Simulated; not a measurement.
One composition, many first guesses: SnH4. Multiplicity 1 throughout.

The numbers are results of frozen-core MP2/def2-TZVP with def2 ECPs, restricted, not measurements.

```csv
,start,first stationary point,final structure,point group,ΔE (kcal/mol)
A,square pyramidal with the centre at the apex,minimum,"same bonds, tetrahedral",Td,0.0
B,square planar,first-order saddle (D4h; square planar; against the end: H–Sn 1.77 against 1.68 Å; sorted bond angles differing by up to 71°),"same bonds, tetrahedral",Td,0.0
C,seesaw,minimum,"same bonds, tetrahedral",Td,0.0
D,tetrahedral,minimum,"same bonds, tetrahedral",Td,0.0
E,trigonal monopyramidal,minimum,"same bonds, tetrahedral",Td,0.0
```

A symmetric start tends to keep its symmetry and may stop on a saddle point; such points were followed down their imaginary modes. ΔE is the electronic energy of the final structure above the lowest one found. Bonds are judged by distance (1.2 times the sum of covalent radii, 1.32 for bridging hydrogen, 1.5 where pieces are held stiffly; atoms across a flat four-ring of two O, N, S or halogen bridges, and doubly bridged s-block atoms, are not joined). These are local relaxations, not a global search.
